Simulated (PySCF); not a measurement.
# Spinor energies of Cf⁶³⁺ (californium, charge +63)

Start: [Ar] 3d10 4s2 4p5; 4p1/2 filled at m_j = -1/2, +1/2; 4p3/2 filled at m_j = -1/2, +1/2, +3/2. Calculated with PySCF 2.14 in an uncontracted even-tempered set (15 s from 12 bohr⁻², ratio 2.8; 14 p from 15 bohr⁻², ratio 2.8; 8 d from 27 bohr⁻², ratio 2.8; 4 f from 66 bohr⁻², ratio 3): generalised Hartree-Fock with the X2C-1e Hamiltonian and a Gaussian nucleus; one run each with spin-orbit coupling (SO) switched off, then screened by Boettger's factors.

```csv
spinor shell,electrons,"ε, spin-free (eV)","ε, screened SO (eV)",weight of nominal j (screened SO),"rms radius, screened SO (bohr)"
1s1/2,2,-139745.3,-139620.4,1.000,0.0138
2s1/2,2,-30086.9,-30044.5,1.000,0.0560
2p1/2,2,-25215.7,-29156.3,1.000,0.0466
2p3/2,4,-25215.7,-23880.3,1.000,0.0570
3s1/2,2,-10528.2,-10512.2,1.000,0.142
3p1/2,2,-9164.0,-10123.5,1.000,0.134
3p3/2,4,-9164.0,-8823.3,1.000,0.153
3d3/2,4,-8097.0,-8243.2,1.000,0.132
3d5/2,6,-8097.0,-7986.8,1.000,0.136
4s1/2,2,-5004.2,-4998.7,1.000,0.296
4p1/2,2,-4515.1,-4832.3,1.000,0.287
4p3/2,3,-4515.1,-4400.7,1.000,0.311
```

| quantity | spin-free | screened SO |
| --- | --- | --- |
| E (hartree) | -29523.11934 | -29660.55470 |
| M_J | 3/2 | 3/2 |
| ⟨J²⟩ | 3.750 | 3.750 |
| ⟨L²⟩ | 2.000 | 2.250 |
| ⟨S²⟩ | 0.750 | 1.000 |

Each row is a mean over spinors that exchange with the open shell spreads, by up to 18.327 eV (4s1/2).

Breit and QED terms are absent; they matter most for the inner s and p1/2 levels.

Densities and radii are taken from the X2C orbitals without a picture-change correction, which distorts them close to the nucleus.

Without spin-orbit coupling the j labels of p, d and f shells carry no meaning; the spin-free column gives the mean over the occupied spinors of each nl shell.
